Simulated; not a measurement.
Born–Oppenheimer molecular dynamics of BrFGeH₄ (7 atoms, charge 0, multiplicity 1). It starts at the highest image of a converged band, a first-order saddle point between two minima.

The calculation used RKS PBE-D4/def2-SVP.

```yaml
ensemble: NVE (velocity Verlet)
time_step: 0.5 fs
steps_asked: 200
starting_velocities_drawn_for: 100 K
seed: 11908
```

Frames 1 fs apart, positions in Å, forces in eV/Å.

Velocities at 40 fs (Å/ps):

```
Ge -5.02 1.94 1.56
H 35.01 -42.23 43.91
H -19.00 -13.67 40.11
F 2.87 -0.88 -4.86
H 18.51 5.65 4.50
Br 2.54 -0.22 -1.90
H 71.77 -55.68 40.49
```

```xyz
7
Properties=species:S:1:pos:R:3:forces:R:3 time_fs=40 energy_less_start_eV=-1.036 T=1701
Ge -0.243 0.099 -0.045 -1.97 0.25 1.42
H 0.735 -1.157 2.235 0.41 -0.25 0.07
H 1.199 0.399 0.456 -0.28 0.15 -0.06
F -0.809 1.438 -1.002 0.32 0.04 -0.54
H -0.545 -1.298 -0.625 0.11 0.05 -0.21
Br -2.416 0.308 1.549 1.82 -0.23 -0.92
H 0.030 -0.876 2.195 -0.40 -0.01 0.23
7
Properties=species:S:1:pos:R:3:forces:R:3 time_fs=41 energy_less_start_eV=-1.053 T=1730
Ge -0.248 0.101 -0.043 -2.01 0.30 1.55
H 0.774 -1.201 2.279 1.50 -0.68 0.13
H 1.178 0.386 0.496 -0.23 0.20 -0.05
F -0.806 1.437 -1.006 0.34 0.05 -0.54
H -0.526 -1.292 -0.622 0.06 -0.07 -0.29
Br -2.413 0.308 1.547 1.84 -0.25 -0.93
H 0.098 -0.931 2.236 -1.51 0.46 0.14
7
Properties=species:S:1:pos:R:3:forces:R:3 time_fs=42 energy_less_start_eV=-1.095 T=1796
Ge -0.254 0.103 -0.041 -2.04 0.32 1.64
H 0.826 -1.251 2.325 1.57 -0.70 0.13
H 1.156 0.375 0.535 -0.16 0.24 -0.05
F -0.803 1.436 -1.012 0.35 0.06 -0.54
H -0.506 -1.287 -0.621 0.02 -0.17 -0.35
Br -2.410 0.308 1.545 1.86 -0.27 -0.94
H 0.153 -0.982 2.279 -1.59 0.51 0.10
7
Properties=species:S:1:pos:R:3:forces:R:3 time_fs=43 energy_less_start_eV=-1.171 T=1910
Ge -0.259 0.105 -0.039 -2.08 0.31 1.70
H 0.892 -1.308 2.372 0.50 -0.26 0.05
H 1.132 0.367 0.574 -0.09 0.28 -0.04
F -0.799 1.435 -1.017 0.36 0.07 -0.53
H -0.486 -1.284 -0.624 -0.02 -0.22 -0.38
Br -2.407 0.308 1.543 1.87 -0.28 -0.95
H 0.193 -1.028 2.323 -0.54 0.10 0.14
7
Properties=species:S:1:pos:R:3:forces:R:3 time_fs=44 energy_less_start_eV=-1.211 T=1973
Ge -0.265 0.107 -0.037 -2.12 0.25 1.73
H 0.964 -1.367 2.419 -0.66 0.21 -0.03
H 1.107 0.361 0.613 -0.03 0.31 -0.03
F -0.796 1.434 -1.023 0.37 0.08 -0.52
H -0.467 -1.282 -0.630 -0.03 -0.21 -0.39
Br -2.404 0.307 1.541 1.86 -0.30 -0.96
H 0.228 -1.074 2.368 0.61 -0.34 0.20
7
Properties=species:S:1:pos:R:3:forces:R:3 time_fs=45 energy_less_start_eV=-1.228 T=2001
Ge -0.272 0.110 -0.034 -2.15 0.14 1.72
H 1.029 -1.425 2.466 -1.26 0.45 -0.08
H 1.082 0.358 0.651 0.01 0.33 -0.02
F -0.792 1.434 -1.029 0.38 0.09 -0.51
H -0.448 -1.283 -0.640 -0.04 -0.14 -0.36
Br -2.401 0.307 1.538 1.86 -0.31 -0.97
H 0.269 -1.122 2.415 1.21 -0.56 0.22
7
Properties=species:S:1:pos:R:3:forces:R:3 time_fs=46 energy_less_start_eV=-1.271 T=2067
Ge -0.278 0.112 -0.032 -2.16 0.01 1.69
H 1.082 -1.478 2.512 -1.30 0.47 -0.08
H 1.057 0.358 0.689 0.03 0.33 -0.03
F -0.788 1.433 -1.036 0.39 0.09 -0.49
H -0.429 -1.285 -0.653 -0.04 -0.02 -0.31
Br -2.397 0.306 1.536 1.84 -0.32 -0.98
H 0.320 -1.176 2.464 1.25 -0.56 0.19
7
Properties=species:S:1:pos:R:3:forces:R:3 time_fs=47 energy_less_start_eV=-1.342 T=2176
Ge -0.285 0.114 -0.029 -2.15 -0.13 1.65
H 1.124 -1.526 2.557 -0.77 0.27 -0.05
H 1.032 0.361 0.727 0.03 0.32 -0.05
F -0.784 1.432 -1.042 0.39 0.09 -0.47
H -0.410 -1.287 -0.670 -0.03 0.12 -0.23
Br -2.393 0.306 1.533 1.81 -0.33 -1.00
H 0.384 -1.235 2.515 0.72 -0.34 0.14
7
Properties=species:S:1:pos:R:3:forces:R:3 time_fs=48 energy_less_start_eV=-1.393 T=2254
Ge -0.292 0.116 -0.025 -2.12 -0.25 1.60
H 1.158 -1.573 2.602 0.38 -0.17 0.01
H 1.007 0.368 0.764 0.00 0.29 -0.08
F -0.780 1.432 -1.049 0.40 0.08 -0.44
H -0.392 -1.288 -0.688 -0.03 0.26 -0.14
Br -2.389 0.306 1.530 1.77 -0.33 -1.01
H 0.454 -1.298 2.568 -0.41 0.12 0.06
7
Properties=species:S:1:pos:R:3:forces:R:3 time_fs=49 energy_less_start_eV=-1.402 T=2270
Ge -0.299 0.118 -0.022 -2.05 -0.34 1.55
H 1.196 -1.620 2.647 1.52 -0.61 0.05
H 0.983 0.377 0.801 -0.03 0.26 -0.13
F -0.776 1.431 -1.056 0.40 0.08 -0.40
H -0.374 -1.286 -0.708 -0.03 0.37 -0.06
Br -2.384 0.305 1.527 1.73 -0.34 -1.01
H 0.519 -1.359 2.620 -1.56 0.57 0.00
7
Properties=species:S:1:pos:R:3:forces:R:3 time_fs=50 energy_less_start_eV=-1.439 T=2327
Ge -0.307 0.120 -0.018 -1.96 -0.38 1.51
H 1.248 -1.674 2.693 1.56 -0.61 0.03
H 0.958 0.388 0.836 -0.07 0.23 -0.18
F -0.771 1.431 -1.063 0.40 0.07 -0.36
H -0.356 -1.281 -0.729 -0.03 0.45 0.02
Br -2.380 0.304 1.524 1.69 -0.34 -1.01
H 0.571 -1.415 2.673 -1.60 0.59 0.00
7
Properties=species:S:1:pos:R:3:forces:R:3 time_fs=51 energy_less_start_eV=-1.508 T=2432
Ge -0.315 0.122 -0.014 -1.86 -0.36 1.46
H 1.314 -1.733 2.739 0.44 -0.17 -0.01
H 0.932 0.402 0.870 -0.10 0.19 -0.24
F -0.766 1.430 -1.071 0.40 0.05 -0.32
H -0.339 -1.272 -0.749 -0.04 0.49 0.09
Br -2.375 0.304 1.521 1.63 -0.35 -1.01
H 0.608 -1.465 2.726 -0.47 0.16 0.03
```

Of the whole run (100 fs, mean temperature of the second half 2297 K): The conserved energy stayed within 0.17 meV per atom of its start (net change 0.053 meV per atom), so the integration is sound. The kinetic energy rose, since the run started high on the potential surface and went downhill. It ends in pieces (BrFGeH2 + H2), so much of that is their flight and rotation, not heat. A run of 0.1 ps of so small a system gives no equilibrium averages. The orbitals stay closed-shell, which can raise the energy where a bond breaks towards radicals; this wasn't checked here.

Run time: 2.4 min on 2 threads of Intel(R) Xeon(R) 6975P-C (Granite Rapids), on a shared host, peak memory 0.16 GiB.
